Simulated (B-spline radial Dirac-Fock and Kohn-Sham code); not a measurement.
## Photoemission from Bk at 2700 eV, detector at θ = 90°, φ = 0°

System: the free berkelium atom, configuration 1s2 2s2 2p6 3s2 3p6 3d10 4s2 4p6 4d10 4f14 5s2 5p6 5d10 5f9 6s2 6p6 7s2. Level of theory: Dirac-Hartree-Slater photoionisation with a Latter tail; cross sections with all multipoles, angular parameters from the dipole term and its interference with E2; a radial B-spline solver. Thresholds are tabulated edges, those marked * orbital energies of the model. For linearly polarised light dσ/dΩ = σ/(4π) [1 + β P₂(cos θ) + (δ + γ cos²θ) sin θ cos φ], with θ from the polarisation vector and φ the angle between the beam and the projection of the electron momentum on the plane normal to the polarisation. The dipole factor is 1 + βP₂ and the non-dipole term is the rest of the bracket. Open shells are filled statistically over j.

```csv
subshell,threshold (eV),σ (kb),β,γ,δ,dipole factor,non-dipole term,dσ/dΩ (kb/sr)
4s,1748.0,13.4,1.50,1.03,0.004,0.251,+0.004,0.271
4p1/2,1558.0,14.2,1.25,0.83,0.028,0.375,+0.028,0.454
4p3/2,1249.0,51.4,1.26,0.35,0.011,0.369,+0.011,1.56
4d3/2,955.0,69.4,1.07,-0.03,0.010,0.465,+0.010,2.62
4d5/2,898.0,99.3,1.26,-0.06,0.010,0.370,+0.010,3.00
4f5/2,511.0,70.0,1.06,0.26,0.099,0.470,+0.099,3.17
4f7/2,495.0,87.4,1.06,0.29,0.100,0.472,+0.100,3.98
5s,399.0,4.54,1.61,0.69,-0.002,0.193,-0.002,0.0691
5p1/2,326.0,4.72,1.58,0.47,-0.016,0.210,-0.016,0.0729
5p3/2,237.0,13.8,1.49,0.17,-0.007,0.257,-0.007,0.275
5d3/2,130.0,14.3,1.29,-0.05,0.011,0.357,+0.011,0.419
5d5/2,117.0,20.0,1.41,-0.04,0.011,0.297,+0.011,0.488
5f5/2,9.29*,4.48,1.13,0.33,0.092,0.435,+0.092,0.188
5f7/2,7.65*,5.43,1.11,0.35,0.093,0.443,+0.093,0.231
6s,58.40*,0.964,1.63,0.62,-0.002,0.183,-0.002,0.0139
6p1/2,37.02*,0.848,1.62,0.40,-0.017,0.188,-0.017,0.0115
6p3/2,24.13*,2.09,1.52,0.14,-0.008,0.241,-0.008,0.0387
7s,5.42*,0.0770,1.64,0.61,-0.002,0.181,-0.002,0.00110
```

Values without a named source are computed, but for edge energies of neutral atoms, which are taken from tables.
